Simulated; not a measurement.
Consider the formal exchange of groups at the Si–C bond: `[SiH3][SiH2]CS` + `[GeH3][SiH2][GeH2][GeH3]` → `[SiH3][SiH2][GeH2][GeH2][SiH2][GeH3]` + CH₃SH.

Gas-phase electronic energies from the program, PBE0-D4/def2-TZVP geometries. CCSD(T)/CBS is the MP2 limit (def2-TZVPP, def2-QZVPP) plus CCSD(T) − MP2 in def2-TZVPP, frozen cores. This one scheme is used for every species. Functionals use def2-TZVPP. For Ge outer-core shells are correlated without core-valence functions, which leaves a few kJ/mol of doubt a bond. Scalar relativity is left out up to krypton. Each species was taken in one conformer, which may not be the lowest.

CCSD(T)/CBS gives -41.6 kJ/mol.

Task: Another level gave -38.5 kJ/mol. Which?
A. PBE0-D4/def2-TZVPP
B. CCSD/def2-TZVPP
C. HF/def2-TZVPP
D. B2PLYP/def2-TZVPP

Result: B. CCSD/def2-TZVPP -38.5, B2PLYP -33.7, PBE0-D4 -46.6, HF/def2-TZVPP -24.1 kJ/mol.

Largest T1 diagnostic among the species: 0.013.

The D4 term adds −13.2 kJ/mol with B3LYP and −8.5 kJ/mol with PBE0; it sums over pairs of atoms, weighted by their polarisabilities, and B3LYP, whose exchange is more repulsive, gets the larger term. In def2-TZVPP, CCSD(T) changes the Hartree–Fock value by −16.6 kJ/mol (the triples alone add −2.2 kJ/mol) and MP2 changes it by −16.2 kJ/mol.

B3LYP here is the variant with VWN-RPA as its local correlation; programs differ in this.

CCSD(T)/CBS has its own doubt, a few kJ/mol and more with outer-core shells, so smaller differences from it don't rank the levels.

Wall-clock times of runs on species here (6 to 20 atoms): PBE0-D4/def2-TZVPP single point (4 runs), 0.35 to 2 s each on 3 to 6 threads, plus one NVIDIA H100 GPU for 2 of the runs; PBE0-D4/def2-TZVP vibrational analysis (2 runs), 7.5 s to 5.2 min each on 3 to 4 threads, plus one NVIDIA H100 GPU for one of the runs. They ran on Intel Xeon 6975P-C or Intel Xeon Platinum 8581C (where recorded). Some hosts and some GPUs were shared with other jobs. The program was a development build.
